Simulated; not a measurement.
Values are calculated unless marked as measured or tabulated.
Neutral tellurium, 52 electrons, occupied as [Kr] 4d10 5s2 5p4 (the NIST ground configuration).

Level of theory: scalar-relativistic Kohn-Sham, HCTH/407, spin-polarised, spherical densities, finite nucleus; open shells are filled with parallel spins first (spin-orbit coupling, left out, can overturn this in heavy ions); Fermi nuclear charge, rms radius 4.7423 fm (a radial shooting solver on a logarithmic mesh with Libxc functionals).

Energy parts (eV):
| part | energy |
|---|---|
| total | -184998.412 |
| kinetic | 193795.434 |
| electron-nucleus | -447464.496 |
| Hartree | 73569.522 |
| exchange-correlation | -4898.872 |

Orbitals (lengths in bohr, moments of r in powers of bohr; <r^-3> diverges for s and p1/2):
| orbital | occ. | eigenvalue (eV) | <r^2> | <r> | <r^-3> |
|---|---|---|---|---|---|
| 1s up | 1 | -31617.74 | 0.001049 | 0.02783 | - |
| 1s down | 1 | -31617.68 | 0.001049 | 0.02783 | - |
| 2s up | 1 | -4855.533 | 0.01694 | 0.1199 | - |
| 2s down | 1 | -4855.505 | 0.01694 | 0.1199 | - |
| 2p up | 3 | -4361.707 | 0.01339 | 0.1047 | 5396 |
| 2p down | 3 | -4361.656 | 0.01339 | 0.1047 | 5396 |
| 3s up | 1 | -967.8389 | 0.1185 | 0.3220 | - |
| 3s down | 1 | -967.7909 | 0.1185 | 0.3220 | - |
| 3p up | 3 | -807.0715 | 0.1187 | 0.3199 | 1023 |
| 3p down | 3 | -807.0157 | 0.1187 | 0.3199 | 1023 |
| 3d up | 5 | -563.7907 | 0.1039 | 0.2962 | 141.3 |
| 3d down | 5 | -563.7372 | 0.1039 | 0.2962 | 141.3 |
| 4s up | 1 | -165.4573 | 0.6591 | 0.7637 | - |
| 4s down | 1 | -165.3648 | 0.6591 | 0.7638 | - |
| 4p up | 3 | -115.5207 | 0.7658 | 0.8195 | 195.0 |
| 4p down | 3 | -115.4331 | 0.7648 | 0.8191 | 194.9 |
| 4d up | 5 | -42.6615 | 1.104 | 0.9687 | 19.71 |
| 4d down | 5 | -42.4761 | 1.090 | 0.9639 | 19.82 |
| 5s up | 1 | -15.9476 | 4.895 | 2.078 | - |
| 5s down | 1 | -14.3098 | 4.917 | 2.076 | - |
| 5p up | 3 | -6.7187 | 7.899 | 2.615 | 16.26 |
| 5p down | 1 | -5.1542 | 9.140 | 2.781 | 15.16 |

The highest occupied level is 5p down at -5.154 eV. Spin moment in Bohr magnetons: 2. For comparison, the ionisation energy in NIST's Atomic Spectra Database is 9.010 eV (measured). In exact Kohn-Sham theory the highest level is minus the ionisation energy, but local and semilocal functionals leave it too shallow, through self-interaction and a potential that decays too fast; potentials with the right tail come closer. The electron density at the nucleus is 2.346e+05 e/bohr^3 (large components only). The density falls to 0.001 e/bohr^3 at r = 4.60 bohr. The spin density at the nucleus is -1.912 e/bohr^3 (1s -0.288, 2s 0.065, 3s 0.013, 4s 0.406, 5s -2.108).

Cost: the calculation behind this took 0.33 s of wall time on one thread (processor not recorded).
